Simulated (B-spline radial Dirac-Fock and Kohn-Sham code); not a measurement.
Ionisation energies of radium ions, computed and tabulated

The computed values come from a radial B-spline solver: relaxed Dirac-Fock hole states (ΔSCF) with Breit and QED corrections and a finite nucleus. Each value is the difference of the configuration-average energies of two neighbouring ions in their tabulated ground configurations. No correlation. NIST's values refer to the lowest levels; many for high charge states are themselves semi-empirical or theoretical. Where a p, d or f shell is open in either ion the computed value averages over both j values and all terms, while the table refers to the lowest levels; that difference holds spin-orbit splitting (largest in heavy or highly charged ions), term energies where several electrons share open shells, and correlation, and it can reach 10 % or more.

```
  ion           configuration  computed (eV)    NIST (eV)         kind  NIST − computed (eV)
   Ra                [Rn] 7s2           4.35     5.278424     measured                 +0.93
  Ra⁺                [Rn] 7s1           9.44     10.14718     measured                 +0.71
 Ra²⁺  [Xe] 4f14 5d10 6s2 6p6          33.29     31 ± 1.6  theoretical                 -2.29
 Ra³⁺  [Xe] 4f14 5d10 6s2 6p5          43.88     41 ± 1.7  theoretical                 -2.88
 Ra⁴⁺  [Xe] 4f14 5d10 6s2 6p4          54.98   52.9 ± 1.9  theoretical                 -2.08
 Ra⁵⁺  [Xe] 4f14 5d10 6s2 6p3          66.54       64 ± 2  theoretical                 -2.54
 Ra⁶⁺  [Xe] 4f14 5d10 6s2 6p2          78.53       82 ± 2  theoretical                 +3.47
 Ra⁷⁺  [Xe] 4f14 5d10 6s2 6p1          90.91     97 ± 2.1  theoretical                 +6.09
 Ra⁸⁺      [Xe] 4f14 5d10 6s2          124.3    124 ± 2.2  theoretical                 -0.32
 Ra⁹⁺      [Xe] 4f14 5d10 6s1          139.7    140 ± 2.2  theoretical                 +0.26
Ra¹⁰⁺          [Xe] 4f14 5d10          207.7  204.9 ± 2.4  theoretical                 -2.78
Ra¹¹⁺           [Xe] 4f14 5d9          230.5    227 ± 2.5  theoretical                 -3.45
Ra¹²⁺           [Xe] 4f14 5d8          253.7      250 ± 3  theoretical                 -3.75
```

Problem. Where in this range is the largest relative jump, and why?

Solution. From Ra⁺ (9.44 eV) to Ra²⁺ (33.29 eV), a factor of 3.53. The configuration goes from [Rn] 7s1 to [Xe] 4f14 5d10 6s2 6p6, so the next electron comes out of a deeper subshell.
